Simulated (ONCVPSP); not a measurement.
# LDA (Perdew-Wang 92) ONCV dataset for No (Z = 102), scalar-relativistic all-electron reference.

- Element: No
- Generator: ONCVPSP 4.0.1
- Type: optimised norm-conserving Vanderbilt (ONCV)
- Functional: LDA (Perdew-Wang 92)
- Relativity: scalar-relativistic
- Frozen core: [Xe] 4f14 5d10 5f13
- Valence charge: 11
- Reference configuration: 6s2 6p6 6d2 7s1
- Partial waves: 6s+7s: rc 2.15 bohr, ncon 4, nbas 7, qcut 6.3 1/bohr, 2 projectors; 6p: rc 1.60 bohr, ncon 4, nbas 8, qcut 5.8 1/bohr, 2 projectors, debl 3.4 Ha; 6d: rc 3.15 bohr, ncon 4, nbas 9, qcut 5.2 1/bohr, 2 projectors, debl 0.4 Ha
- Local potential: polynomial inside 1.40 bohr (lpopt 5, dvloc0 6 Ha)
- Core correction: Teter function, fcfact 2.25, rcfact 1.4

All-electron outer shells of the reference configuration (LDA (PZ), scalar-relativistic, ld1.x):

| shell | level (eV) | outermost node (bohr) | outermost maximum (bohr) |
| --- | --- | --- | --- |
| 6s | -68.48 | 0.64 | 1.09 |
| 6p | -29.03 | 0.73 | 1.33 |
| 5f | -10.70 | 0.36 | 0.78 |
| 7s | -5.22 | 1.43 | 2.93 |
| 6d | -1.47 | 0.87 | 2.17 |

Problem. Estimate the cutoffs (Ha) at which the residual kinetic energy of the hardest occupied pseudo-wave falls to 1 and 0.1 mHa per electron.

Solution. 22 Ha and 73 Ha.

Problem. Does the potential have ghost states?

Solution. No bound ghost flagged; GHOST(+) flagged for s at 141.0 eV.

Problem. Which valence shell sets the plane-wave cutoff?

Solution. 6p: 22 Ha for 1 mHa per electron, against 13 Ha for 6s.

Its largest configuration-test error is -1156 meV (6s1 6p6 6d1 7s2), which is poor. 1 of 4 tests not solved or not reliable.

The ONCVPSP run behind this took 4.9 s (wall time) on one thread (processor not recorded).
